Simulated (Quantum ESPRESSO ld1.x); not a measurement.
The numbers below are computed, except where a source is named.
Species: At I. Configuration: [Hg] 6p5. Code: ld1.x of Quantum ESPRESSO 7.5. Model: non-relativistic Kohn-Sham, revPBE, spin-unpolarised, spherical densities, point nucleus; relativity is left out, which matters for an element this heavy.

Radial electron density D(r) = 4 pi r^2 rho(r):

```
   r/bohr * D(r) (the largest magnitude, 155, reaches the edge; | marks zero)
  0.00147 |  *
 0.001725 |   *
 0.002008 |     *
 0.002338 |      *
 0.002721 |        *
 0.003168 |           *
 0.003688 |             *
 0.004294 |                 *
 0.004998 |                    *
 0.005819 |                        *
 0.006774 |                            *
 0.007886 |                               *
 0.009181 |                                  *
  0.01077 |                                     *
  0.01254 |                                      *
   0.0146 |                                      *
    0.017 |                                     *
  0.01979 |                                   *
  0.02304 |                                   *
  0.02682 |                                    *
  0.03122 |                                       *
  0.03635 |                                            *
  0.04231 |                                                 *
  0.04926 |                                                     *
  0.05735 |                                                      *
  0.06676 |                                                   *
  0.07834 |                                               *
   0.0912 |                                             *
   0.1062 |                                               *
   0.1236 |                                                  *
   0.1439 |                                                   *
   0.1675 |                                               *
    0.195 |                                       *
    0.227 |                                *
   0.2643 |                                *
   0.3077 |                                   *
   0.3582 |                                    *
    0.417 |                               *
   0.4855 |                      *
   0.5697 |              *
   0.6632 |          *
   0.7721 |         *
   0.8988 |        *
    1.046 |       *
    1.218 |    *
    1.418 |  *
    1.651 | *
    1.922 | *
    2.237 |*
    2.605 |*
    3.032 |*
    3.559 *
    4.143 *
    4.823 *
    5.614 *
    6.536 *
    7.609 *
    8.858 *
```

D(r) has 4 maxima, at r = 0.0133, 0.0547, 0.139, 0.344 bohr, and minima at 0.0229, 0.0927, 0.248 bohr, inside which lie 1.92, 11.47, 30.60 electrons.

The calculation behind this took 0.82 s (wall time) on one thread (processor not recorded).
